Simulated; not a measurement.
Isolated molecules relaxed with PBE0-D4/def2-TZVP; ΔE leaves out vibrations. CBS: MP2 limit from def2 TZ/QZ plus the TZ coupled-cluster correction, frozen cores. This one scheme is used for every species. DFT in def2-TZVPP. B3LYP here is the variant with VWN-RPA as its local correlation; programs differ in this. Each species was taken in one conformer, which may not be the lowest.

Consider the formal exchange of groups at a B–C bond: `BCB(C)C` + CH₃NH₂ → `CB(C)CN` + `BC`.

```csv
level,ΔE (kcal/mol),difference from CCSD(T)/CBS
PBE-D4,4.2,0.1
PBE0-D4,4.0,-0.1
ωB97M-V,3.6,-0.5
B2PLYP,3.8,-0.3
PBE,4.0,-0.1
r2SCAN,3.9,-0.2
PBE0,3.8,-0.3
B3LYP,3.5,-0.6
HF/def2-TZVPP,3.0,-1.1
MP2/def2-TZVPP,4.5,0.4
SCS-MP2/def2-TZVPP,4.3,0.2
CCSD(T)/def2-TZVPP,4.2,0.1
MP2/def2-QZVPP,4.5,0.4
SCS-MP2/def2-QZVPP,4.3,0.2
MP2/CBS(def2),4.5,0.4
CCSD/CBS(def2),3.8,-0.3
CCSD(T)/CBS,4.1,0
```

Largest T1 diagnostic among the species: 0.011.

In def2-TZVPP, CCSD(T) changes the Hartree–Fock value by +1.2 kcal/mol (the triples alone add +0.3 kcal/mol) and MP2 changes it by +1.5 kcal/mol.

CCSD(T)/CBS has its own doubt, a few kJ/mol and more with outer-core shells, so smaller differences from it don't rank the levels.

Wall times of runs on species here (7 to 15 atoms): PBE-D4/def2-TZVPP single point (4 runs), 1.1 to 3 s each; CCSD(T)/def2-TZVPP single point (4 runs), 7 s to 15 min each. They ran on 2 to 4 threads of Arm Neoverse V1 or Arm Neoverse V2 (where recorded). Some hosts were shared, and the program was a development build.
